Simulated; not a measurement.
The numbers below are computed, except where a source is named.
All-electron atom: Nb3+ in [Ar] 3d10 4s2 4p5 4d2 4f1 (not the ground configuration). Level of theory: Dirac Kohn-Sham, Wu-Cohen GGA, spin-unpolarised, spherical densities, finite nucleus; open shells fill j = l - 1/2 first; Fermi nuclear charge, rms radius 4.324 fm (a radial shooting solver on a logarithmic mesh with Libxc functionals).

Normalised radial functions P(r) = r R(r) (large component), r in bohr:

r,4f7/2
0.001227,0.0000
0.001417,0.0000
0.00165,0.0000
0.001905,0.0000
0.0022,0.0000
0.002541,0.0000
0.002958,0.0000
0.003417,0.0000
0.003946,0.0000
0.004593,0.0000
0.005305,0.0000
0.006127,0.0000
0.007075,0.0000
0.008237,0.0000
0.009513,0.0000
0.01099,0.0000
0.01279,0.0000
0.01477,0.0000
0.01706,0.0000
0.0197,0.0000
0.02293,0.0000
0.02649,0.0000
0.03059,0.0000
0.03561,0.0000
0.04113,0.0000
0.0475,0.0001
0.05485,0.0001
0.06386,0.0002
0.07375,0.0004
0.08517,0.0006
0.09915,0.0010
0.1145,0.0016
0.1322,0.0024
0.1527,0.0037
0.1778,0.0057
0.2053,0.0084
0.2371,0.0123
0.2761,0.0179
0.3188,0.0251
0.3682,0.0346
0.4252,0.0469
0.495,0.0635
0.5717,0.0834
0.6603,0.1079
0.7686,0.1392
0.8877,0.1746
1.025,0.2154
1.184,0.2611
1.378,0.3133
1.592,0.3647
1.838,0.4154
2.14,0.4636
2.472,0.4997
2.854,0.5220
3.297,0.5255
3.838,0.5020
4.432,0.4462
5.119,0.3614
5.959,0.2601
6.882,0.1700
7.948,0.0967
9.179,0.0466
10.69,0.0176
12.34,0.0056

4f7/2 (empty): eigenvalue -12.242 eV, 0 radial nodes, <r> = 3.61 bohr, 90 % of the charge inside 5.57 bohr.

Cost: the run behind this took 0.16 s of wall time on one thread (processor not recorded).
